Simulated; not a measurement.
The numbers below are computed, except where a source is named.
Species: the actinium ion Ac4+. Configuration: [Hg] 6p5.

Code: a radial shooting solver on a logarithmic mesh with Libxc functionals. Model: scalar-relativistic Kohn-Sham, PBE, spin-polarised, spherical densities, finite nucleus; open shells are filled with parallel spins first (spin-orbit coupling, left out, can overturn this in heavy ions); Fermi nuclear charge, rms radius 5.6697 fm.

Energy parts (eV):
| part | energy |
|---|---|
| total | -699019.44 |
| kinetic | 810559.78 |
| electron-nucleus | -1756636.14 |
| Hartree | 259127.33 |
| exchange-correlation | -12070.41 |

Orbitals (lengths in bohr, moments of r in powers of bohr; r(max) is where P^2 peaks):
orbital  occ.  eigenvalue (eV)    r(max)      <r^2>
1s up       1        -107025.3  0.008618  0.0002873
1s down     1        -107025.3  0.008618  0.0002873
2s up       1        -19789.25   0.05080   0.004311
2s down     1        -19789.23   0.05080   0.004311
2p up       3        -16634.32   0.04303   0.003791
2p down     3        -16634.29   0.04303   0.003791
3s up       1        -4961.803    0.1435    0.02761
3s down     1        -4961.779    0.1435    0.02761
3p up       3        -4077.707    0.1455    0.02926
3p down     3        -4077.680    0.1455    0.02926
3d up       5        -3268.756    0.1188    0.02431
3d down     5        -3268.731    0.1188    0.02431
4s up       1        -1259.456    0.3204     0.1287
4s down     1        -1259.417    0.3204     0.1287
4p up       3        -970.1084    0.3409     0.1491
4p down     3        -970.0672    0.3409     0.1491
4d up       5        -664.7524    0.3445     0.1639
4d down     5        -664.7067    0.3445     0.1639
4f up       7        -336.2482    0.3020     0.1687
4f down     7        -336.1994    0.3020     0.1687
5s up       1        -297.6950    0.6740     0.5697
5s down     1        -297.5910    0.6741     0.5697
5p up       3        -210.3142    0.7483     0.7255
5p down     3        -210.2142    0.7484     0.7250
5d up       5        -115.1579    0.8560      1.043
5d down     5        -114.9906    0.8559      1.040
6s up       1         -74.5119     1.454      2.739
6s down     1         -73.7621     1.450      2.730
6p up       3         -52.9044     1.713      3.892
6p down     2         -52.0614     1.710      3.907

The highest occupied level is 6p down at -52.061 eV. The spin density at the nucleus is -9.64 e/bohr^3 (1s -1.17, 2s 0.38, 3s 0.42, 4s 0.24, 5s 0.91, 6s -10.42). For comparison, the ionisation energy in NIST's Atomic Spectra Database is 55 eV (theoretical). In exact Kohn-Sham theory the highest level is minus the ionisation energy, but local and semilocal functionals leave it too shallow, through self-interaction and a potential that decays too fast; potentials with the right tail come closer. Summed over all electrons, <r^2> = 46.52 bohr^2, which gives a Langevin (diamagnetic) susceptibility term of -36.8 x 10^-6 cm^3/mol.

The calculation behind this needed 0.37 s of wall time on one thread (processor not recorded).
